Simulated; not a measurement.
The numbers below are computed, except where a source is named.
Species: Fr54+. Configuration: [Ar] 3d10 4s2 4p3 (the NIST ground configuration). Level of theory: scalar-relativistic Kohn-Sham, r2SCAN, spin-polarised, spherical densities, finite nucleus; open shells are filled with parallel spins first (spin-orbit coupling, left out, can overturn this in heavy ions); meta-GGA in the generalised Kohn-Sham scheme; Fermi nuclear charge, rms radius 5.6951 fm (a radial shooting solver on a logarithmic mesh with Libxc functionals).

Unscreened Slater integrals over Kohn-Sham orbitals (cm^-1). They are taken over the spin-up orbitals.

integral,value
"F0(4p,4p)",604960
"F2(4p,4p)",313610
"F0(4p,4s)",614940
"G1(4p,4s)",412820
"F0(4p,3d)",764030
"F2(4p,3d)",225170
"G1(4p,3d)",72705
"G3(4p,3d)",74118
"F0(4p,3p)",751020
"F2(4p,3p)",240140
"G0(4p,3p)",65776
"G2(4p,3p)",78850
"F0(4s,4s)",626010
"F0(4s,3d)",781850
"G2(4s,3d)",76426
"F0(4s,3p)",768250
"G1(4s,3p)",79467
"F0(3d,3d)",1374100
"F2(3d,3d)",705090
"F4(3d,3d)",454850
"F0(3d,3p)",1285200
"F2(3d,3p)",618170
"G1(3d,3p)",671370
"G3(3d,3p)",445610
"F0(3p,3p)",1234300
"F2(3p,3p)",616110

Derived for the open shells (J is the average intra-shell exchange parameter used in DFT+U). 4p: J = F2/5 = 62720 cm^-1.

Run time: the run behind this took 0.15 s of wall time on one thread (processor not recorded).
